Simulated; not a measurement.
Species: Lu III. Configuration: [Kr] 4d10 4f14 5s2 5p5 6s2 (not the ground configuration).

All-electron calculation, Dirac Kohn-Sham, LDA (Slater exchange, Perdew-Zunger correlation), spin-unpolarised, spherical densities, finite nucleus; open shells are shared between the two j in proportion to 2j + 1; Fermi nuclear charge, rms radius 5.37 fm. Program: a radial shooting solver on a logarithmic mesh with Libxc functionals.

Energy parts (hartree):
| part | energy |
|---|---|
| total | -14568.4092 |
| kinetic | 16229.8987 |
| electron-nucleus | -36174.3231 |
| Hartree | 5668.4142 |
| exchange-correlation | -292.3990 |

Orbitals (lengths in bohr, moments of r in powers of bohr; r(max) is where P^2 peaks):
| orbital | occ. | eigenvalue (hartree) | <r^2> | r(max) |
|---|---|---|---|---|
| 1s1/2 | 2 | -2319.358 | 0.0005129 | 0.01214 |
| 2s1/2 | 2 | -395.3571 | 0.007871 | 0.06955 |
| 2p1/2 | 2 | -377.5994 | 0.005645 | 0.05193 |
| 2p3/2 | 4 | -336.5773 | 0.006854 | 0.05846 |
| 3s1/2 | 2 | -90.23300 | 0.05169 | 0.1962 |
| 3p1/2 | 2 | -82.34227 | 0.04758 | 0.1839 |
| 3p3/2 | 4 | -73.59477 | 0.05430 | 0.1975 |
| 3d3/2 | 4 | -60.12393 | 0.04239 | 0.1551 |
| 3d5/2 | 6 | -58.21204 | 0.04424 | 0.1589 |
| 4s1/2 | 2 | -18.62969 | 0.2587 | 0.4467 |
| 4p1/2 | 2 | -15.41489 | 0.2684 | 0.4474 |
| 4p3/2 | 4 | -13.41825 | 0.3059 | 0.4764 |
| 4d3/2 | 4 | -8.11601 | 0.3406 | 0.4758 |
| 4d5/2 | 6 | -7.75162 | 0.3553 | 0.4852 |
| 4f5/2 | 6 | -1.25279 | 0.6411 | 0.4653 |
| 4f7/2 | 8 | -1.19611 | 0.6679 | 0.4707 |
| 5s1/2 | 2 | -3.09355 | 1.508 | 1.039 |
| 5p1/2 | 1.66667 | -2.18283 | 1.870 | 1.124 |
| 5p3/2 | 3.33333 | -1.91165 | 2.177 | 1.209 |
| 5d3/2 | 0 | -0.76504 | 4.614 | 1.599 |
| 5d5/2 | 0 | -0.74191 | 4.846 | 1.640 |
| 5f5/2 | 0 | -0.18629 | 33.58 | 4.602 |
| 5f7/2 | 0 | -0.18583 | 33.80 | 4.619 |
| 6s1/2 | 2 | -0.72690 | 9.411 | 2.630 |
| 6p1/2 | 0 | -0.53272 | 12.93 | 3.075 |
| 6p3/2 | 0 | -0.49491 | 14.48 | 3.277 |
| 7s1/2 | 0 | -0.27715 | 39.28 | 5.707 |

The highest occupied level is 6s1/2 at -19.780 eV. The configuration is held as typed, so some empty levels lie below it. Summed over all electrons, <r^2> = 48.08 bohr^2, which gives a Langevin (diamagnetic) susceptibility term of -38.1 x 10^-6 cm^3/mol. The electron density at the nucleus is 1.107e+06 e/bohr^3.

Run time: the calculation behind this took 0.24 s (wall time) on one thread (processor not recorded).
